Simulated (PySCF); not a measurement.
Isomers C$_{9}$H$_{9}$N:

A. SMILES CC1=C(C#N)C=CC12CC2
B. `Cn1ccc2ccccc21`
C. SMILES Cc1ccc2cc[nH]c2c1
D. SMILES C=N[C@]12C=C[C@@H]3[C@H](C=C1)[C@@H]32

Spectrum 1. 1H NMR (500 MHz, computed): δ 7.99 (d, 1H), 7.53 (m, 1H), 7.46 (m, 1H), 7.46 (m, 1H), 6.92 (m, 1H), 6.71 (m, 1H), 3.90 (s, 3H). 13C{1H} NMR (computed): δ 140.2 (C), 134.7 (C), 132.5 (CH), 126.3 (CH), 126.2 (CH), 124.8 (CH), 112.5 (CH), 106.5 (CH), 34.5 (CH3).

Spectrum 2. 1H NMR (500 MHz, computed): δ 7.93 (d, 1H), 7.49 (br s, 1H), 7.32 (s, 1H), 7.30 (d, 1H), 7.07 (m, 1H), 6.75 (m, 1H), 2.61 (s, 3H). 13C{1H} NMR (computed): δ 139.7 (C), 136.5 (C), 130.6 (C), 126.4 (CH), 126.0 (CH), 126.0 (CH), 113.9 (CH), 107.9 (CH), 24.7 (CH3).

Spectrum 3. 1H NMR (500 MHz, computed): δ 7.54 (m, 1H), 7.38 (m, 1H), 6.46 (d, 2H), 4.99 (m, 2H), 3.25 (m, 2H), 3.25 (m, 1H). 13C{1H} NMR (computed): δ 150.5 (CH2), 143.2 (CH), 121.2 (CH), 91.8 (C), 49.0 (CH), 46.7 (CH).

Spectrum 4. 1H NMR (500 MHz, computed): δ 6.78 (d, 1H), 6.24 (d, 1H), 2.09 (s, 3H), 1.72 (m, 2H), 1.42 (m, 2H). 13C{1H} NMR (computed): δ 171.2 (C), 146.0 (CH), 137.4 (CH), 121.1 (C), 117.1 (C), 43.7 (C), 20.0 (CH2), 13.8 (CH3).

PySCF calculation with geometry from GFN2-xTB and shielding tensors at PBE0/pcSseg-1 (GIAO); rapidly exchanging positions averaged, non-relativistic, no solvent model, one conformer.

References, each an isolated molecule treated in the same way: 1H and 13C vs TMS. Where no couplings were computed, multiplicities follow the n + 1 count of equivalent neighbours, and m marks all less simple cases (inequivalent or close neighbours, rings, F or P nearby). Shifts are as computed. Against solution values, carbons near 30 ppm lie about +3 ppm off and those near 130 ppm about +5 ppm. Of 1211 compounds with measured shifts, 218 miss one by over three times the rms of a fit or turn the order of signals round; such compounds aren't used in these exercises. OH and NH positions are gas-phase values without hydrogen bonding to other molecules.

Problem. Match each spectrum to its structure.

Solution. 1–B, 2–C, 3–D, 4–A.

- Spectrum 1 (B): 9 13C signals; δC 126.3 is an aromatic CH; δC 126.2 is an aromatic CH.
- Spectrum 2 (C): 9 13C signals; δC 126.4 is an aromatic CH; δC 24.7 is a methyl carbon on an aromatic ring.
- Spectrum 3 (D): 6 13C signals; δC 143.2 is an alkene CH; δC 121.2 is an alkene CH.
- Spectrum 4 (A): 8 13C signals; δC 146.0 is an alkene CH; δC 137.4 is an alkene CH.

Time and hardware: 4 timed runs behind this (PBE0/pcSseg-1 NMR shielding; inputs of 19 atoms) needed 28 to 68 s of wall time each, on one thread of Arm Neoverse V2 (where recorded). Some hosts were shared with other jobs.
